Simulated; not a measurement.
Cost and result up the ladder for InH2(iPr) (C3H9In) (13 atoms). Charge 0, multiplicity 1. Geometry: PBE-D4/def2-SVP.

Cartesian coordinates in Å:
```
C -0.0011 0.0586 -0.4849
C 1.3240 0.7046 -0.0694
C -1.2101 0.8799 -0.0230
In -0.1393 -2.0006 0.3292
H -0.4500 -3.4226 -0.6531
H 0.0643 -2.1924 2.0667
H -0.0304 -0.0413 -1.5908
H 2.2090 0.1594 -0.4599
H 1.4305 0.7619 1.0356
H 1.3954 1.7503 -0.4507
H -1.1524 1.9249 -0.4087
H -2.1760 0.4608 -0.3759
H -1.2638 0.9564 1.0848
```

The program on 2 threads of Intel Xeon Platinum 8488C on a shared host. Times are rough, and most runs start from the orbitals of an earlier one. CAM-B3LYP-D4/def2-TZVP serves as the yardstick here, not as an exact answer. Differences are given only for rows in sets of like size (and for xTB, whose basis is part of the method), since another set adds its own error. Binding counts from free atoms at the same level (C triplet, In doublet, H doublet; other spins of the atoms weren't run), without zero-point energy or a counterpoise term.

In the def2 sets In takes a core potential; there is no spin–orbit coupling. Correlated methods freeze 7 core orbitals; core or outer-core shells of In are correlated, in sets that lack core-valence functions. The rows differ in basis, and correlated rows in double-zeta sets carry the largest basis error. Another isomer (singlet) lies 0.62 eV lower at PBE0-D4/def2-TZVP; other spin states weren't run for this one.

Correlated methods converge slowly with the basis, most of all in double-zeta sets.

| level | functions | wall time |
| --- | --- | --- |
| PBE-D4/def2-SVP | 113 | 1.4 s |
| PBE0-D4/def2-SVP | 113 | 1.6 s |
| BLYP-D4/def2-TZVP | 197 | 2.3 s |
| PBE-D4/def2-TZVP (with forces) | 197 | 2.8 s |
| PBE0-D4/def2-TZVP | 197 | 3.1 s |
| MP2/def2-TZVP | 197 | 3.5 s |
| r2SCAN-D4/def2-TZVP | 197 | 3.6 s |
| CAM-B3LYP-D4/def2-TZVP | 197 | 3.6 s |
| CCSD(T)/def2-SVP | 113 | 10 s |

Question: Estimate what each level gives for the binding energy per atom (eV).

Answer: 
```json
{"level": "PBE-D4/def2-SVP", "binding energy per atom (eV)": "3.58", "difference from CAM-B3LYP-D4/def2-TZVP (eV)": "–"}
{"level": "PBE0-D4/def2-SVP", "binding energy per atom (eV)": "3.55", "difference from CAM-B3LYP-D4/def2-TZVP (eV)": "–"}
{"level": "BLYP-D4/def2-TZVP", "binding energy per atom (eV)": "3.49", "difference from CAM-B3LYP-D4/def2-TZVP (eV)": "-0.05"}
{"level": "PBE-D4/def2-TZVP (with forces)", "binding energy per atom (eV)": "3.56", "difference from CAM-B3LYP-D4/def2-TZVP (eV)": "0.02"}
{"level": "PBE0-D4/def2-TZVP", "binding energy per atom (eV)": "3.53", "difference from CAM-B3LYP-D4/def2-TZVP (eV)": "-0.01"}
{"level": "MP2/def2-TZVP", "binding energy per atom (eV)": "3.40", "difference from CAM-B3LYP-D4/def2-TZVP (eV)": "-0.13"}
{"level": "r2SCAN-D4/def2-TZVP", "binding energy per atom (eV)": "3.52", "difference from CAM-B3LYP-D4/def2-TZVP (eV)": "-0.01"}
{"level": "CAM-B3LYP-D4/def2-TZVP", "binding energy per atom (eV)": "3.53", "difference from CAM-B3LYP-D4/def2-TZVP (eV)": "0.00"}
{"level": "CCSD(T)/def2-SVP", "binding energy per atom (eV)": "3.39", "difference from CAM-B3LYP-D4/def2-TZVP (eV)": "–"}
```
